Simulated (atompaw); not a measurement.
## LDA (PW92) PAW (atompaw) dataset for lanthanum (La), scalar-relativistic all-electron reference.

Input for atompaw 4.2.0.5:

```
La 57
LDA-PW scalarrelativistic loggrid 2001 logderivrange -5 5 251
6 6 5 4 0 0
6 1 0
5 2 1
4 3 0
0 0 0
c
c
c
c
v
v
c
c
c
v
v
c
c
v
v
3
3.00 2.95 2.40 1.50
n
n
y
2.05
n
y
2.6
n
custom polynom vanderbiltortho besselshape
4 0.5 ultrasoft
2.60
2.65
3.00
3.00
3.00
3.00
1.55
1.55
PWSCFOUT
UPFDX 0.0125d0 UPFXMIN -7.d0 UPFZMESH 57.d0
END
```

Command:

```bash
atompaw < La.input > La.log
```

Resulting log (summary file):

```
Completed calculations for La (AE)

 Exchange-correlation type: LDA, Perdew-Wang correlation

 Radial integration grid is logarithmic
 r0 =   1.1779470E-04 h =   6.7142977E-03   n =      2001 rmax =   8.0000000E+01

 Scalar relativistic calculation

 AEatom converged in  35 iterations
   nz     =  57.00
   delta  =       9.995857701395E-16

 All Electron Orbital energies:
  n  l      occupancy      energy
  1  0      2.0000000E+00 -2.8452929E+03
  2  0      2.0000000E+00 -4.5302242E+02
  3  0      2.0000000E+00 -9.6862705E+01
  4  0      2.0000000E+00 -1.9534517E+01
  5  0      2.0000000E+00 -2.8717050E+00
  6  0      2.0000000E+00 -2.8025772E-01
  2  1      6.0000000E+00 -4.0623089E+02
  3  1      6.0000000E+00 -8.1919661E+01
  4  1      6.0000000E+00 -1.4670705E+01
  5  1      6.0000000E+00 -1.6521347E+00
  6  1      0.0000000E+00 -1.0378949E-01
  3  2      1.0000000E+01 -6.0392640E+01
  4  2      1.0000000E+01 -7.6313561E+00
  5  2      1.0000000E+00 -2.3549807E-01
  4  3      0.0000000E+00 -3.3705342E-01

 Total energy
   Total                    :   -16973.74492153234678

 ---
 Completed calculations for La (SC)

 Exchange-correlation type: LDA, Perdew-Wang correlation

 Radial integration grid is logarithmic
 r0 =   1.1779470E-04 h =   6.7142977E-03   n =      2001 rmax =   8.0000000E+01

 Scalar relativistic calculation

 SCatom converged in   4 iterations
   nz     =  57.00
   delta  =       8.423602599424E-16

 Valence Electron Orbital energies:
  n  l      occupancy      energy
   5  0      2.0000000E+00 -2.8717050E+00
   6  0      2.0000000E+00 -2.8025772E-01
   5  1      6.0000000E+00 -1.6521347E+00
   6  1      0.0000000E+00 -1.0378949E-01
   5  2      1.0000000E+00 -2.3549807E-01
   4  3      0.0000000E+00 -3.3705342E-01

 Total energy
   Total                    :   -16973.74492152145467
   Valence                  :     -444.93377544570006

 PAW parameters:
       lmax =            3
         rc =    3.0002549468383508
        irc =         1512
   rc_shape =    2.9602334727014710
    rc_vloc =    2.4039559782410538
    rc_core =    1.5024325050770244
   Vloc: Non norm-conserving form with l= 4;e=   5.0000E-01
   Projector type: polynomial pseudization + Vanderbilt ortho.
   Bessel compensation charge shape zeroed at   2.9602E+00

 Number of basis functions     8
 No.   n  nodes  l      Energy         Cp coeff         Occ
  1    5    4    0   -0.2871705E+01  0.5700584E+01  0.2000000E+01
  2    6    5    0   -0.2802577E+00  0.3661826E+02  0.2000000E+01
  3    5    3    1   -0.1652135E+01  0.3776680E+01  0.6000000E+01
  4    6    4    1   -0.1037895E+00  0.5740102E+02  0.0000000E+00
  5    5    2    2   -0.2354981E+00  0.3979284E+01  0.1000000E+01
  6  999    3    2    0.2050000E+01  0.1237822E+01  0.0000000E+00
  7    4    0    3   -0.3370534E+00  0.1144639E+02  0.0000000E+00
  8  999    1    3    0.2600000E+01  0.2085929E+02  0.0000000E+00

 Eigenvalues of overlap operator (in the basis of projectors):
    1        4.15996536E-01
    2        1.75099852E+00
    3        1.92571173E+00
    4        2.89991074E+00
    5        2.71268740E+01
    6        3.03963794E+01
    7        3.76260621E+02
    8        1.02238471E+04

 Orbital leakage outside PAW augmentation regions
   orb  is_core?  %out_of_sphere
   1 0    T           0.00
   2 0    T           0.00
   3 0    T           0.00
   4 0    T           0.00
   5 0    F           1.15
   6 0    F          84.07
   2 1    T           0.00
   3 1    T          -0.00
   4 1    T           0.00
   5 1    F           4.62
   6 1    F          94.97
   3 2    T          -0.00
   4 2    T           0.00
   5 2    F          41.76
   4 3    F           2.35

 Summary of PAW energies
   Total valence energy     :   -444.93377755008146
   Smooth energy            :     -6.90115590174655
   One center               :   -438.03262164833490
   Smooth kinetic           :     12.73866364069875
   Vloc energy              :     -9.73326989126487
   Smooth exch-corr         :    -13.49390112683011
   One-center xc            :   -379.78723589098598
```

The run took about 8.8 s on one core of a shared server CPU.
